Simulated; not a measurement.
Saddle point of CH7BF2, closed shell (CH₅B ([BH2][CH3]) + HF + HF → BH₂F ([BH2][F]) + CH₄ + HF; bonds formed: B1–F6, C2–H7, H5–F8; bonds broken: B1–C2, H5–F6, H7–F8), PBE0-D4/def2-TZVP structure:

B1  (-0.960, -0.169, 0.103)
C2  (0.550, -0.657, -0.550)
H3  (-1.773, -0.497, -0.711)
H4  (-1.102, -0.574, 1.225)
H5  (-0.030, 1.603, 0.655)
F6  (-1.048, 1.379, 0.184)
H7  (0.831, 0.328, 0.375)
F8  (1.036, 1.348, 0.941)
H9  (0.257, -1.708, -0.513)
H10  (1.575, -0.728, -0.129)
H11  (0.663, -0.324, -1.579)
(Å)

Energies are electronic, without zero-point energy. Barriers and step energies count from the start structure reached by relaxing down the imaginary mode; all methods use the PBE0-D4 structures, on which another method's saddle can fall below an end. Computed with an electronic-structure code (basis: def2-TZVPP, with def2-QZVPP for the basis limit); correlated methods freeze the cores. B3LYP uses VWN-RPA correlation. Extrapolation: Hartree–Fock as exp(−7.88 √X), correlation as X^−2.97.

| method | barrier (kJ/mol) | step energy (kJ/mol) |
| --- | --- | --- |
| SPW92 | -11.8 | -75.1 |
| PBE-D4 | 34.7 | -110.3 |
| BLYP-D4 | ? | -129.7 |
| r2SCAN-D4 | 44.4 | -117.5 |
| B97M-V | 75.2 | -125.0 |
| PBE0-D4 | 51.1 | -115.3 |
| B3LYP-D4 | 67.7 | -131.4 |
| r2SCAN0-D4 | 56.7 | -120.0 |
| BHLYP-D4 | 89.1 | -137.6 |
| CAM-B3LYP-D4 | ? | -128.0 |
| wB97X-V | 66.9 | -125.1 |
| wB97M-V | 66.6 | -120.8 |
| B2PLYP | ? | -132.8 |
| PBE-QIDH | 63.2 | -120.5 |
| RPA on PBE | 71.4 | -131.9 |
| HF | 149.0 | -171.8 |
| MP2 | 66.2 | -125.5 |
| CCSD | 87.3 | -132.7 |
| CCSD(T) | 75.3 | -126.9 |

Fill in the withheld barriers. (To be estimated.)

The calculation gives: BLYP-D4 57.7; CAM-B3LYP-D4 63.5; B2PLYP 71.8 kJ/mol. Each is the energy of the saddle less that of the start structure, by the same method.

For comparison, the barrier by CCSD(T) at an estimated basis limit (MP2 extrapolated from triple and quadruple zeta, plus CCSD(T) − MP2 in triple zeta) is 78.5 kJ/mol.

T1 diagnostic: at most 0.011.

Labels in which every atom is bracketed show which atoms are joined, not bond orders.

For scale, one of the runs: CCSD(T)/def2-TZVPP, 222 basis functions (an equivalent command: `dft run in.yaml --threads 4`). Time: 42 s of wall clock on 4 CPU threads; the host was shared. Peak host memory: 3.9 GiB.
